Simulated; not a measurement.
Po LX, configuration [Ar] 3d7. Method: scalar-relativistic Kohn-Sham, PBE, spin-polarised, spherical densities, finite nucleus; open shells are filled with parallel spins first (spin-orbit coupling, left out, can overturn this in heavy ions); Fermi nuclear charge, rms radius 5.5628 fm; computed with a radial shooting solver on a logarithmic mesh with Libxc functionals.

Unscreened Slater integrals over Kohn-Sham orbitals (cm^-1). They are taken over the spin-up orbitals.

F0(3d,3d): 1351800
F2(3d,3d): 696880
F4(3d,3d): 450350
F0(3d,3p): 1258300
F2(3d,3p): 604440
G1(3d,3p): 647950
G3(3d,3p): 432930
F0(3d,3s): 1260700
G2(3d,3s): 515600
F0(3p,3p): 1204800
F2(3p,3p): 601670
F0(3p,3s): 1204700
G1(3p,3s): 785770
F0(3s,3s): 1207200

Derived for the open shells (J is the average intra-shell exchange parameter used in DFT+U). 3d: Racah B = F2/49 - 5 F4/441 = 9116 cm^-1, C = 35 F4/441 = 35740 cm^-1, C/B = 3.92, F4/F2 = 0.646, J = (F2 + F4)/14 = 81950 cm^-1.

Run time: the calculation behind this took 0.13 s of wall time on one thread (processor not recorded).
